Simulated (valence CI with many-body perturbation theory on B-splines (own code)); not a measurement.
## Lv⁸³⁺: electric-dipole lines

Level of theory: relativistic CI+MBPT: five valence electrons over a frozen Dirac-Fock core [Ar] 3d10, a basis of 11 s, 11 p, 10 d, 8 f, 5 g, 2 h functions for each j, with the one-electron correlation potential Σ1 (screened to all orders), the two-electron term Σ2, the three-electron term Σ3, Breit, model QED; selected single and double excitations, second order for the rest, scaled by the run's own slope (own B-spline code, finite nucleus).

No measured spectrum was set against this ion. As an estimate, large intervals hold to a few tenths of a per cent, small ones and those within an open d or f shell to about a per cent. Among the levels kept, up to 2300 cm⁻¹ of a level comes from second order outside the variational space, and about a tenth of that is noise between levels of different J, which matters for small intervals. The start configuration was taken from a lighter ion of the sequence.

Lines 51 to 100 of 600 in falling wavelength, among levels below 196.58 Ry, chosen from the strongest by gf and those to the six lowest levels. Wavelengths and rates use the calculated energies. Electric multipoles are in the length gauge, E1 and E2 with the static RPA response of the core. Weak lines are less certain than strong ones. Lines between different terms over intervals too small for the method are left out, as are lines whose strength nearly cancels. The highest levels of a list are the least certain.

Levels are named by their leading jj configuration (3d3/2^4 stands for four electrons in 3d with j = 3/2), which in mixed levels can hold well under half, so a name can repeat and another be missing. Letters in brackets count levels of one name in rising energy.

| λ vac (Å) | Upper | Lower | A (s⁻¹) | S (a.u.) with core polarisation | S without |
| --- | --- | --- | --- | --- | --- |
| 55.81 | (4s 4p1/2^2 4p3/2 4f7/2) J=3/2 | (4s^2 4p1/2 4p3/2 4f7/2) J=5/2 [b] | 8.06e+10 | 2.77e-02 | 2.90e-02 |
| 55.72 | (4s 4p1/2^2 4d3/2 4f5/2) J=5/2 [a] | (4s^2 4p1/2 4d3/2 4f5/2) J=5/2 [a] | 5.57e+10 | 2.86e-02 | 2.99e-02 |
| 55.71 | (4s 4p1/2^2 4p3/2^2) J=5/2 | (4s^2 4p1/2 4p3/2^2) J=3/2 | 5.19e+10 | 2.66e-02 | 2.79e-02 |
| 55.70 | (4s 4p1/2^2 4p3/2 4d3/2) J=7/2 | (4s^2 4p1/2 4p3/2 4d3/2) J=7/2 | 4.74e+10 | 3.23e-02 | 3.39e-02 |
| 55.69 | (4s 4p1/2^2 4d3/2 4f7/2) J=9/2 [a] | (4s^2 4p1/2 4d3/2 4f7/2) J=7/2 [a] | 3.93e+10 | 3.35e-02 | 3.50e-02 |
| 55.69 | (4s 4p1/2^2 4d3/2 4f7/2) J=7/2 [a] | (4s^2 4p1/2 4d3/2 4f7/2) J=7/2 [a] | 4.22e+10 | 2.88e-02 | 3.02e-02 |
| 55.65 | (4s 4p1/2^2 4p3/2 4f7/2) J=5/2 [a] | (4s^2 4p1/2 4p3/2 4f7/2) J=7/2 [b] | 3.60e+10 | 1.84e-02 | 1.93e-02 |
| 55.63 | (4s 4p1/2^2 4p3/2 4d3/2) J=3/2 [a] | (4s^2 4p1/2 4p3/2 4d3/2) J=5/2 [a] | 3.84e+10 | 1.31e-02 | 1.37e-02 |
| 55.60 | (4s 4p1/2^2 4p3/2 4f5/2) J=7/2 [b] | (4s^2 4p1/2 4d3/2 4d5/2) J=7/2 [b] | 2.82e+10 | 1.91e-02 | 2.00e-02 |
| 55.50 | (4s 4p1/2^2 4p3/2 4d5/2) J=5/2 [a] | (4s^2 4p1/2 4p3/2 4d5/2) J=3/2 [a] | 5.61e+10 | 2.84e-02 | 2.98e-02 |
| 55.41 | (4s 4p1/2^2 4d3/2 4d5/2) J=9/2 | (4s^2 4p1/2 4d3/2 4d5/2) J=9/2 | 4.73e+10 | 3.97e-02 | 4.17e-02 |
| 55.40 | (4s 4p1/2^2 4p3/2 4d5/2) J=7/2 [b] | (4s^2 4p1/2 4p3/2 4d5/2) J=5/2 [b] | 2.82e+10 | 1.89e-02 | 1.99e-02 |
| 55.38 | (4s 4p1/2^2 4d5/2^2) J=1/2 | (4s^2 4p1/2 4d5/2^2) J=1/2 | 1.15e+11 | 1.93e-02 | 2.02e-02 |
| 55.29 | (4s 4p1/2^2 4d3/2 4f7/2) J=9/2 [a] | (4s^2 4p1/2 4d3/2 4f7/2) J=9/2 [a] | 5.37e+10 | 4.48e-02 | 4.69e-02 |
| 55.29 | (4s 4p1/2^2 4d3/2 4f7/2) J=7/2 [a] | (4s^2 4p1/2 4d3/2 4f7/2) J=9/2 [a] | 4.31e+10 | 2.88e-02 | 3.02e-02 |
| 55.24 | (4s 4p1/2^2 4d3/2 4f7/2) J=5/2 [a] | (4s^2 4p1/2 4d3/2 4f7/2) J=5/2 [a] | 4.03e+10 | 2.01e-02 | 2.11e-02 |
| 55.11 | (4s 4p1/2^2 4d3/2 4d5/2) J=5/2 [a] | (4s^2 4p1/2 4d3/2 4d5/2) J=7/2 [a] | 3.59e+10 | 1.78e-02 | 1.86e-02 |
| 55.05 | (4s 4p1/2^2 4d3/2 4f5/2) J=7/2 [a] | (4s^2 4p1/2 4d3/2 4f5/2) J=9/2 | 9.61e+10 | 6.33e-02 | 6.64e-02 |
| 54.79 | (4s 4p1/2^2 4p3/2 4d5/2) J=1/2 | (4s^2 4p1/2 4p3/2 4d5/2) J=3/2 [b] | 9.69e+10 | 1.57e-02 | 1.65e-02 |
| 54.46 | (4s 4p1/2^2 4d3/2 4f7/2) J=11/2 | (4s^2 4p1/2 4d3/2 4f7/2) J=11/2 | 5.65e+10 | 5.41e-02 | 5.67e-02 |
| 54.39 | (4s 4p1/2^2 4d3/2 4f5/2) J=5/2 [b] | (4s^2 4p1/2 4d3/2 4f5/2) J=7/2 [a] | 7.40e+10 | 3.53e-02 | 3.70e-02 |
| 54.34 | (4s 4p1/2^2 4p3/2 4d5/2) J=3/2 [b] | (4s^2 4p1/2 4p3/2 4d5/2) J=1/2 | 4.82e+10 | 1.53e-02 | 1.60e-02 |
| 54.32 | (4s 4p1/2^2 4p3/2 4f7/2) J=5/2 [a] | (4s^2 4p1/2 4p3/2 4f7/2) J=7/2 [a] | 3.21e+10 | 1.53e-02 | 1.60e-02 |
| 54.29 | (4s 4p1/2^2 4d3/2^2) J=5/2 | (4s^2 4p1/2 4d3/2^2) J=5/2 | 6.60e+10 | 3.13e-02 | 3.28e-02 |
| 54.14 | (4s 4p1/2^2 4d3/2 4f7/2) J=7/2 [b] | (4s^2 4p1/2 4d3/2 4f7/2) J=5/2 [a] | 3.80e+10 | 2.38e-02 | 2.49e-02 |
| 54.12 | (4s 4p1/2^2 4p3/2^2) J=1/2 | (4s^2 4p1/2 4p3/2^2) J=1/2 | 1.16e+11 | 1.81e-02 | 1.90e-02 |
| 53.99 | (4s 4p1/2^2 4p3/2 4f5/2) J=3/2 [b] | (4s^2 4p1/2 4p3/2 4f5/2) J=1/2 | 4.27e+10 | 1.33e-02 | 1.39e-02 |
| 53.96 | (4s 4p1/2^2 4p3/2 4d5/2) J=3/2 [b] | (4s^2 4p1/2 4p3/2 4d5/2) J=3/2 [b] | 6.57e+10 | 2.04e-02 | 2.14e-02 |
| 53.76 | (4s 4p1/2^2 4d5/2^2) J=3/2 | (4s^2 4p1/2 4d5/2^2) J=5/2 | 1.04e+11 | 3.18e-02 | 3.34e-02 |
| 53.67 | (4s 4p1/2^2 4d3/2 4f7/2) J=9/2 [b] | (4s^2 4p1/2 4d3/2 4f7/2) J=11/2 | 9.17e+10 | 7.00e-02 | 7.33e-02 |
| 53.59 | (4s 4p1/2^2 4d3/2 4f7/2) J=5/2 [b] | (4s^2 4p1/2 4d3/2 4f7/2) J=3/2 | 4.03e+10 | 1.84e-02 | 1.92e-02 |
| 53.56 | (4s 4p1/2^2 4p3/2 4d5/2) J=3/2 [a] | (4s^2 4p1/2 4p3/2 4d5/2) J=5/2 [a] | 8.71e+10 | 2.64e-02 | 2.77e-02 |
| 53.05 | (4s 4p1/2^2 4p3/2 4f7/2) J=5/2 [b] | (4s^2 4p1/2 4p3/2 4f7/2) J=3/2 | 7.94e+10 | 3.51e-02 | 3.67e-02 |
| 53.05 | (4s 4p1/2^2 4d3/2 4f5/2) J=7/2 [b] | (4s^2 4p1/2 4d3/2 4f5/2) J=7/2 [a] | 5.16e+10 | 3.04e-02 | 3.18e-02 |
| 52.90 | (4s 4p1/2^2 4d5/2^2) J=7/2 | (4s^2 4p1/2 4d5/2^2) J=9/2 | 1.05e+11 | 6.15e-02 | 6.45e-02 |
| 52.83 | (4s 4p1/2^2 4d3/2 4d5/2) J=7/2 [b] | (4s^2 4p1/2 4d3/2 4d5/2) J=9/2 | 8.27e+10 | 4.81e-02 | 5.04e-02 |
| 52.68 | (4s 4p1/2^2 4d3/2 4f7/2) J=7/2 [b] | (4s^2 4p1/2 4d3/2 4f7/2) J=9/2 [a] | 4.53e+10 | 2.61e-02 | 2.74e-02 |
| 52.67 | (4s 4p1/2^2 4p3/2 4d5/2) J=7/2 [a] | (4s^2 4p1/2 4p3/2 4d5/2) J=9/2 | 4.26e+10 | 2.46e-02 | 2.58e-02 |
| 52.60 | (4s 4p1/2^2 4p3/2 4f7/2) J=5/2 [b] | (4s^2 4p1/2 4p3/2 4f7/2) J=5/2 [b] | 7.03e+10 | 3.03e-02 | 3.17e-02 |
| 52.48 | (4s 4p1/2^2 4d3/2 4f7/2) J=11/2 | (4s^2 4p1/2 4d3/2 4f7/2) J=9/2 [a] | 1.76e+10 | 1.51e-02 | 1.57e-02 |
| 52.46 | (4s 4p1/2^2 4d3/2 4f5/2) J=9/2 | (4s^2 4p1/2 4d3/2 4f5/2) J=9/2 | 6.78e+10 | 4.83e-02 | 5.06e-02 |
| 52.10 | (4s 4p1/2^2 4d5/2^2) J=7/2 | (4s^2 4p1/2 4d5/2^2) J=7/2 | 3.79e+10 | 2.12e-02 | 2.22e-02 |
| 51.91 | (4s 4p1/2^2 4p3/2 4f7/2) J=7/2 [b] | (4s^2 4p1/2 4p3/2 4f7/2) J=9/2 [b] | 8.74e+10 | 4.83e-02 | 5.06e-02 |
| 51.87 | (4s 4p1/2^2 4p3/2 4f5/2) J=7/2 [b] | (4s^2 4p1/2 4p3/2 4f5/2) J=9/2 | 1.11e+11 | 6.12e-02 | 6.41e-02 |
| 51.80 | (4s 4p1/2^2 4p3/2 4d5/2) J=5/2 [b] | (4s^2 4p1/2 4p3/2 4d5/2) J=7/2 [b] | 1.14e+11 | 4.70e-02 | 4.93e-02 |
| 51.57 | (4s 4p1/2^2 4p3/2 4f7/2) J=7/2 [b] | (4s^2 4p1/2 4p3/2 4f7/2) J=7/2 [b] | 4.76e+10 | 2.58e-02 | 2.70e-02 |
| 51.48 | (4s 4p1/2^2 4d3/2 4f7/2) J=5/2 [b] | (4s^2 4p1/2 4d3/2 4f7/2) J=7/2 [a] | 3.88e+10 | 1.57e-02 | 1.64e-02 |
| 51.43 | (4s 4p1/2 4p3/2^3) J=1/2 | (4s^2 4p3/2^3) J=3/2 | 1.08e+11 | 1.45e-02 | 1.52e-02 |
| 51.35 | (4s 4p1/2^2 4p3/2 4f7/2) J=9/2 [b] | (4s^2 4p1/2 4p3/2 4f7/2) J=11/2 | 1.13e+11 | 7.54e-02 | 7.90e-02 |
| 51.24 | (4s 4p1/2 4p3/2^3) J=3/2 [b] | (4s^2 4p3/2^3) J=3/2 | 7.27e+10 | 1.93e-02 | 2.03e-02 |

A run of the calculation behind this took 4 min of wall time on one thread of Arm Neoverse V2. The host was shared with other jobs, which can slow a run.
